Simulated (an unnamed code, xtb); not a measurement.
## C3H11BNP: which of two isomers lies lower

Structure I is `CC(C)B(N)P`, a singlet and structure II is `CCCB(N)P`, a singlet. Both are isolated molecules in the gas phase, relaxed with PBE-D3(BJ)/def2-SVP, each in the lowest conformer that the search found.

Question: Estimate which is lower in electronic energy at CCSD(T)/def2-SVP + ΔMP2/def2-TZVPP, and by roughly how much.

Answer: Too close to call at this level: CCSD(T)/def2-SVP + ΔMP2/def2-TZVPP gives E(II) − E(I) = −0.24 kcal/mol.

Level by level:

```tsv
level	geometry	E(II) − E(I) (kcal/mol)	departure from the last row (kcal/mol)	job, with rough time for the two
GFN2-xTB	GFN2-xTB	−0.39	−0.15	optimisation
HF/STO-3G	GFN2-xTB	−1.31	−1.07	single point, 0.36 s
r2SCAN-D4/def2-SVP	GFN2-xTB	−0.61	−0.38	single point, 4.2 s
PBE-D3(BJ)/def2-SVP	PBE-D3(BJ)/def2-SVP	−0.68	−0.44	optimisation, 40 s
HF/def2-SVP	PBE-D3(BJ)/def2-SVP	−1.17	−0.93	part of the CCSD(T) run
MP2/def2-SVP	PBE-D3(BJ)/def2-SVP	−0.25	−0.01	part of the CCSD(T) run
CCSD(T)/def2-SVP	PBE-D3(BJ)/def2-SVP	−0.38	−0.14	single point
CCSD(T)/def2-SVP + ΔMP2/def2-TZVPP	PBE-D3(BJ)/def2-SVP	−0.24		single point, 67 s
```

As drawn, both hold the same kinds of bond in the same numbers. Structure I has 2 methyl groups, II 1.

The largest departure from CCSD(T)/def2-SVP + ΔMP2/def2-TZVPP is that of HF/STO-3G, 1.07 kcal/mol. The last row adds to CCSD(T) the change of the MP2 difference between the two basis sets, here +0.14 kcal/mol.

With thermal terms from frequencies at re-optimised GFN2-xTB minima (ideal gas, soft modes damped towards free rotors, one conformer each, 298.15 K, 1 atm): on the last row, ΔE + ΔZPE = −0.11, ΔH = −0.15, ΔG = −0.32 kcal/mol.

The correlated steps freeze 10 core orbitals. Run with the unnamed code, xtb 6.7.1; the last row on 4 threads of Arm Neoverse V1 on a shared host.
